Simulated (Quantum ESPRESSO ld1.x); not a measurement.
Results of a calculation; reference values are marked as such.
Mean orbital radii <r> (bohr) of neutral neptunium, [Rn] 5f4 6d1 7s2, at several levels of relativity; Dirac values are averaged over j with weights 2j + 1. Spin-unpolarised spherical Kohn-Sham, BLYP, point nucleus, ld1.x of Quantum ESPRESSO 7.5. A level marked "c x" has the speed of light scaled by that factor and shares open shells by 2j + 1; other Dirac levels either fill j = l - 1/2 first or share by 2j + 1.

shell  non-rel.  Dirac, low j first  Dirac, c x 5  Dirac, c x 10  change of magnitude, last against first (%)
4s       0.3606              0.3143        0.3589         0.3602                                        -0.11
4p       0.3598              0.3371        0.3589         0.3596                                        -0.06
4d       0.3556              0.3522        0.3554         0.3556                                        -0.01
4f       0.3417              0.3479        0.3419         0.3418                                        +0.01
5s       0.7426              0.6532        0.7394         0.7418                                        -0.11
5p       0.7737              0.7318        0.7722         0.7733                                        -0.05
5d       0.8591              0.8638        0.8591         0.8591                                        0.00
6s        1.658               1.440         1.651          1.656                                        -0.12
6p        1.869               1.779         1.865          1.868                                        -0.05
5f        1.251               1.438         1.256          1.252                                        +0.09
6d        2.938               3.326         2.949          2.941                                        +0.09
7s        4.638               4.028         4.617          4.633                                        -0.11

Cost: 4 timed runs behind this took 0.65 to 0.94 s of wall time each, on one thread (processor not recorded).
